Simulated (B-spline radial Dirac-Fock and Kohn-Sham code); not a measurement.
# Ra²⁺: N4-O23O23 lines in intermediate coupling

System: radium as Ra²⁺, configuration [Xe] 4f14 5d10 6s2 6p6.

Calculated with a radial finite-basis atomic code, using Dirac-Fock energy differences between relaxed states, corrected for Breit and QED terms. The two-hole levels come from diagonalising the Coulomb interaction among the jj configurations; intensities are independent-particle Coulomb rates. Kinetic energies are from the vacuum level. Electron correlation is not included.

```csv
kinetic energy (eV),J,leading jj holes (weight),leading LS term (weight),intensity (%)
199.4,0,O2O2 (1.00),³P0 (0.61),11.2
240.0,2,O2O3 (1.00),¹D2 (0.71),66.8
242.6,1,O2O3 (1.00),³P1 (1.00),0.9
276.3,0,O3O3 (1.00),¹S0 (0.61),0.3
281.1,2,O3O3 (1.00),³P2 (0.71),20.7
```

The strongest line, by its leading LS label ¹D2, lies at 240.0 eV. The mean weight of the leading component is 1.00 in jj and 0.73 in LS coupling, so jj labels describe these levels better.
